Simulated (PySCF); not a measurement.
Delta-SCF ions had no search for a lower state. Excitations are Tamm–Dancoff values on a coarser integration grid. The basis has no diffuse functions, so Rydberg states are missing or too high.

# C$_{2}$H$_{4}$Si, SMILES `C#C[SiH3]` (charge 0, multiplicity 1)

Calculation: PBE-D3(BJ)/def2-TZVP // ωB97X-D3(BJ)/def2-TZVP run with PySCF.

```yaml
HOMO: -7.11 eV
dipole_moment: 0.34 D
HOMO–LUMO gap: 6.09 eV
LUMO: -1.02 eV
S1 excitation (TDA): 6.09 eV
S1 oscillator strength: 0.000
vertical ionisation energy (Delta-SCF): 10.43 eV
total_energy: -367.8161 Ha
cost: about 50 core-seconds (a rough figure)
```

```xyz
7

C      1.9573    -0.1401     0.0041
C      0.7569    -0.0541     0.0016
Si    -1.0700     0.0766    -0.0022
H      3.0219    -0.2163     0.0063
H     -1.6471    -1.1863    -0.5149
H     -1.4754     1.2019    -0.8740
H     -1.5433     0.3184     1.3792
```
Charge 0, spin multiplicity 1.
